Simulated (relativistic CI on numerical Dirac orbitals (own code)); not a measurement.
**Radial parameters of Fm26+**

Computed by Dirac-Coulomb-Breit CI, separate exchange-only KLI orbitals for each configuration, model QED (radiative potential, 1s self-energy scaled to tabulated hydrogen-like ionisation energies), unscaled Slater integrals (own radial code, finite nucleus).

Slater integrals F^k, G^k are unscaled and averaged over j, outside the closed core [Kr] 4d10 4f14; ζ comes from projecting the Hamiltonian with its Breit term on Σ l·s of the shell.

- 5s2 5p6 5d6: F^2(5d,5d) = 157510, F^4(5d,5d) = 108970, ζ(5d) = 58467 cm⁻¹; <r>(5d) = 0.6628, <r^2>(5d) = 0.4936 (bohr units).
- 5s2 5p6 5d5 5f: F^2(5d,5d) = 157570, F^4(5d,5d) = 109000, ζ(5d) = 58678, F^2(5d,5f) = 147210, F^4(5d,5f) = 100560, G^1(5d,5f) = 182390, G^3(5d,5f) = 117090, G^5(5d,5f) = 85585, ζ(5f) = 9325.8 cm⁻¹; <r>(5d) = 0.6624, <r^2>(5d) = 0.4931, <r>(5f) = 0.7255, <r^2>(5f) = 0.5965 (bohr units).
- 5s2 5p5 5d7: ζ(5p) = 585180, F^2(5d,5d) = 157600, F^4(5d,5d) = 109030, F^2(5p,5d) = 162960, G^1(5p,5d) = 201400, G^3(5p,5d) = 128750, ζ(5d) = 58727 cm⁻¹; <r>(5p) = 0.6017, <r^2>(5p) = 0.4057, <r>(5d) = 0.6623, <r^2>(5d) = 0.4929 (bohr units).

Question: Give the Racah parameters of the d shell in 5s2 5p6 5d6.

Answer: B = F²/49 − 5F⁴/441 = 1979 cm⁻¹ and C = 35F⁴/441 = 8648 cm⁻¹.

Averages of the first 10 configurations, taken without configuration mixing, which lowers the lowest level and can move excited configurations by several eV; other configurations of the list can lie among them:

```tsv
Configuration	Parity	States	Average energy above the lowest level (eV)
5s2 5p6 5d6	even	210	32.3
5s2 5p6 5d5 5f	odd	3528	197.0
5s2 5p5 5d7	odd	720	212.2
5s2 5p4 5d8	even	675	394.4
5s2 5p6 5d5 6s	even	504	201.9
5s2 5p6 5d5 5g	even	4536	346.8
5s 5p6 5d7	even	240	373.3
5s2 5p6 5d5 6p	odd	1512	267.6
5s2 5p6 5d4 5f 6s	odd	5880	367.9
5s2 5p6 5d4 6s2	even	210	375.3
```

Time and hardware: the run behind this took 4.2 s of wall time on one thread (processor not recorded).
